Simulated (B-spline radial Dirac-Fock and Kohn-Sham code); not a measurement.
## X-ray scattering factor of No¹⁹⁺

System: nobelium as No¹⁹⁺ in the configuration [Xe] 4f14 5d10 5f3 6s2.

Input file task.json (cfg lists n, l and occupation; rrms is the nuclear radius in fm):

```json
{"items": [{
  "Z": 102,
  "q": 19,
  "cfg": [[1, 0, 2], [2, 0, 2], [2, 1, 6], [3, 0, 2], [3, 1, 6], [3, 2, 10], [4, 0, 2], [4, 1, 6], [4, 2, 10], [4, 3, 14], [5, 0, 2], [5, 1, 6], [5, 2, 10], [5, 3, 3], [6, 0, 2]],
  "A": 259,
  "rrms": 5.8989,
  "do": ["scatter"],
  "s": [0.0, 0.05, 0.1, 0.15, 0.2, 0.25, 0.3, 0.35, 0.4, 0.45, 0.5, 0.6, 0.7, 0.8, 0.9, 1.0, 1.1, 1.2, 1.4, 1.6, 1.8, 2.0, 2.5, 3.0, 3.5, 4.0, 5.0, 6.0],
  "pz": [0, 0.1, 0.14, 0.18, 0.25, 0.34, 0.46, 0.63, 0.86, 1.2, 1.6, 2.1, 2.9, 4.0, 5.4, 7.3, 10.0, 14.0, 18.0, 25.0, 34.0],
  "hv_scatter": [1000, 2000, 8047.8, 10000, 17479.3, 20000, 30000, 100000]
}]}
```

Run with: `python xray_run.py task.json out`

Method: Dirac-Fock densities. Computed with a radial B-spline solver. f₀ is the Fourier transform of the spherical electron density, S the Waller-Hartree incoherent function, and s = sin θ/λ. The electron scattering factor follows from the Mott-Bethe formula f_e = 0.023934 Å⁻¹·(Z − f₀)/s².

| s (Å⁻¹) | f₀ | S | f_e (Å) |
| --- | --- | --- | --- |
| 0 | 83.000 | 0.000 | – |
| 0.05 | 82.706 | 0.276 | 184.715 |
| 0.1 | 81.837 | 1.072 | 48.258 |
| 0.15 | 80.433 | 2.298 | 22.942 |
| 0.2 | 78.556 | 3.832 | 14.028 |
| 0.25 | 76.284 | 5.546 | 9.848 |
| 0.3 | 73.706 | 7.332 | 7.524 |
| 0.35 | 70.914 | 9.118 | 6.074 |
| 0.4 | 67.996 | 10.867 | 5.087 |
| 0.45 | 65.034 | 12.569 | 4.369 |
| 0.5 | 62.095 | 14.231 | 3.820 |
| 0.6 | 56.494 | 17.466 | 3.025 |
| 0.7 | 51.468 | 20.595 | 2.468 |
| 0.8 | 47.104 | 23.586 | 2.053 |
| 0.9 | 43.365 | 26.417 | 1.733 |
| 1 | 40.158 | 29.096 | 1.480 |
| 1.1 | 37.370 | 31.635 | 1.278 |
| 1.2 | 34.903 | 34.024 | 1.115 |
| 1.4 | 30.635 | 38.280 | 0.871 |
| 1.6 | 26.974 | 41.825 | 0.701 |
| 1.8 | 23.796 | 44.827 | 0.578 |
| 2 | 21.092 | 47.478 | 0.484 |
| 2.5 | 16.361 | 53.240 | 0.328 |
| 3 | 13.773 | 58.144 | 0.235 |
| 3.5 | 12.083 | 62.152 | 0.176 |
| 4 | 10.594 | 65.253 | 0.137 |
| 5 | 7.913 | 69.543 | 0.090 |
| 6 | 6.113 | 72.460 | 0.064 |

f₀ starts at the number of electrons, 83, and has fallen to half at s ≈ 0.96 Å⁻¹. The sum of ⟨r²⟩ over the electrons is 16.03 bohr². For an ion f_e diverges as s goes to zero, because of the net charge.
